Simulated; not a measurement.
Input:
A basis named .json is the Basis Set Exchange file of that set.

Input:
```yaml
crystal:
  periodic: [false, false, false]
  atoms:
    - {symbol: La, position_ang: [-0.04099896, 0.07777298, 0.19243406]}
    - {symbol: F, position_ang: [-1.71585733, -1.26542807, -0.34519080]}
    - {symbol: F, position_ang: [0.10086369, 1.79595987, -1.19540200]}
    - {symbol: F, position_ang: [1.87465371, -1.02309400, 0.32184375]}
basis:
  gaussian:
    orbitals: def2-QZVPP.json
    fitting: {mean_field: def2-universal-jkfit, correlation: def2-QZVPP-RIFIT.json}
total_charge: -1
magnetization: {spin_polarized: true, initial_magnetization: 1}
correlation: {method: mp2, electrons: outside_noble_gas}
```

Task: Which total energy does the run end on?

Result: -330.82019 Eh (RI-MP2/def2-QZVPP). The basis has 252 functions.

The spin state was set by rule; other spins were not relaxed.
